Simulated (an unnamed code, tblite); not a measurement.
Species of one formula, C8H12Cl2FeN4 (quintet), each relaxed with PBE-D4/def2-SVP in the unnamed code.

The xTB rows come from tblite. Correlated methods freeze 27 core orbitals; core or outer-core shells of Fe are correlated, in sets that lack core-valence functions. Single mean-field runs in def2-TZVP are fitted with def2-universal-jkfit.

Other spin states weren't relaxed.

A:

Cartesian coordinates in Å:
```
C -1.635 0.467 0.401
C -2.915 0.074 -0.150
C -0.105 -2.141 -0.928
C 0.411 -1.376 -2.051
C 1.285 -1.642 2.636
C 1.063 -3.050 2.897
C -0.417 2.503 -2.024
C 0.542 3.453 -1.484
Cl 2.684 0.826 -0.478
Cl 1.281 3.172 2.238
Fe 1.335 1.192 1.275
N -0.576 0.785 0.782
N -0.509 -2.736 -0.003
N 1.403 -0.511 2.355
N -1.179 1.718 -2.444
H -3.745 0.485 0.459
H -2.986 -1.033 -0.165
H -2.980 0.471 -1.186
H 1.289 -0.782 -1.711
H -0.350 -0.657 -2.419
H 0.710 -2.051 -2.876
H 0.577 -3.186 3.883
H 2.021 -3.609 2.889
H 0.396 -3.436 2.096
H 1.559 3.013 -1.541
H 0.339 3.644 -0.408
H 0.505 4.408 -2.043
```

B:

```csv
atom,x (Å),y (Å),z (Å)
C1,2.5498,0.5317,2.0398
C2,3.6559,0.7476,2.9582
C3,-2.5477,-0.5279,-2.0368
C4,-3.6686,-0.7608,-2.9329
C5,-1.8121,2.1944,1.6766
C6,-2.6235,3.1500,2.4129
C7,1.8220,-2.1838,-1.6928
C8,2.6238,-3.1516,-2.4235
Cl9,-0.7350,-1.6916,1.3956
Cl10,0.7520,1.7132,-1.4165
Fe11,0.0093,0.0110,-0.0112
N12,1.6601,0.3589,1.3020
N13,-1.6454,-0.3417,-1.3178
N14,-1.1618,1.4251,1.0841
N15,1.1781,-1.4061,-1.1041
H16,3.3340,0.5569,4.0018
H17,4.0190,1.7925,2.8858
H18,4.4989,0.0667,2.7226
H19,-3.8608,-1.8476,-3.0381
H20,-3.4525,-0.3416,-3.9362
H21,-4.5882,-0.2796,-2.5426
H22,-3.4956,2.6421,2.8718
H23,-2.9940,3.9452,1.7352
H24,-2.0312,3.6266,3.2202
H25,2.7429,-4.0795,-1.8288
H26,3.6299,-2.7381,-2.6380
H27,2.1407,-3.4119,-3.3871
```

Q: Estimate which lies lowest at each level, and how far above it the others are (kJ/mol).

A: 
```
                level    A     B
             GFN1-xTB  0.0  25.1
             GFN2-xTB  0.0  81.2
         HF/def2-TZVP  0.0  50.0
LDA (SPW92)/def2-TZVP  0.0  65.9
      PBE-D4/def2-SVP  0.0  81.4
     PBE-D4/def2-TZVP  0.0  74.7
  r2SCAN-D4/def2-TZVP  0.0  62.7
     PBE0-D4/def2-SVP  0.0  80.1
    PBE0-D4/def2-TZVP  0.0  69.8
    RPA@PBE/def2-TZVP  0.0  68.3
        MP2/def2-TZVP  0.0  52.5
```
Point groups (tolerance 0.1 Å): A not assigned, B not assigned. From def2-SVP to def2-TZVP the PBE0 values move by up to 10.4 kJ/mol, so results in the small set are rough.

Run times (inputs of 27 atoms), on AMD EPYC 7R13: PBE0-D4/def2-SVP single point in the unnamed code (2 runs), 3.7 to 5.5 s each on one NVIDIA H100 GPU, with 2 threads; r2SCAN-D4/def2-TZVP single point in the unnamed code (2 runs), 4.9 to 6.5 s each on one NVIDIA H100 GPU, with 2 threads; PBE0-D4/def2-TZVP single point in the unnamed code (2 runs), 4 to 9 s each on one NVIDIA H100 GPU, with 2 threads. The hosts and some GPUs were shared with other jobs. The unnamed code was a development build.
